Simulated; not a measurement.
The structure below was handed to an optimiser as a first guess. GeH2(CH3)2, start shape: trigonal monopyramidal, second arrangement of the ligands; pre-relaxed with B3LYP (VWN5)/def2-TZVP. The geometry shown is the pre-relaxed one.

```xyz
11

Ge    -0.5719     0.0000    -0.5095
C     -0.8215     0.0000     1.4455
H     -1.8823     0.0000     1.6968
H     -0.3608    -0.8856     1.8852
H     -0.3608     0.8856     1.8852
C      1.3507     0.0000    -0.9792
H      1.9601     0.0000    -0.0747
H      1.6032    -0.8841    -1.5642
H      1.6032     0.8841    -1.5642
H     -1.2600     1.2473    -1.1105
H     -1.2600    -1.2473    -1.1105
```
Charge 0, spin multiplicity 1.

**Question.** Describe the outcome of relaxing it with frozen-core MP2/def2-TZVP, restricted.

**Answer.** After 5 energy evaluations the energy has fallen by 0.011 eV and the intended bonds are there, in a shape that is tetrahedral. The end point (Cs): first-order saddle, 146i cm⁻¹. The lowest imaginary mode moves mainly H8, H9, H7. The symmetry of the start probably held the run here.
Pushed off the saddle, the structure relaxes by a further 0.050 eV and now the bonds are those of the previous point, in a shape that is tetrahedral (now against before: another conformation, C–Ge–C–H torsions 60/180° against 0/60/120/180°). The end point (C2v): minimum.

Final distances Ge1–C2 1.950 Å, Ge1–C6 1.950 Å, Ge1–H10 1.534 Å, Ge1–H11 1.534 Å; angles at Ge1 108, 110, 110, 110, 110, 110°.

Bonds are judged by distance (1.2 times the sum of covalent radii, 1.32 for bridging hydrogen, 1.5 where pieces are held stiffly; atoms across a flat four-ring of two O, N, S or halogen bridges, and doubly bridged s-block atoms, are not joined).
